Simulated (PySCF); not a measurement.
B(H)3(OH2) (BH5O), SMILES B.O (of its parts, which are bonded in the computed structure), neutral, multiplicity 1.

Geometry: B3LYP-D3(BJ)/def2-TZVP.

Computed with B3LYP/def2-TZVPD (PySCF).

Symmetry labels are those of the subgroup Cs that the program uses (full group Cs).

Computed valence orbital energies around the gap with their symmetry:
```
orbital  symmetry  energy (eV)
-------  --------  -----------
HOMO−7         A'      -182.47
HOMO−6         A'       -30.27
HOMO−5         A"       -17.05
HOMO−4         A'       -15.10
HOMO−3         A'       -12.40
HOMO−2         A'       -10.76
HOMO−1         A"        -8.26
HOMO           A'        -8.05
LUMO           A'        -1.22
LUMO+1         A"         0.56
LUMO+2         A'         0.75
LUMO+3         A'         1.33
```
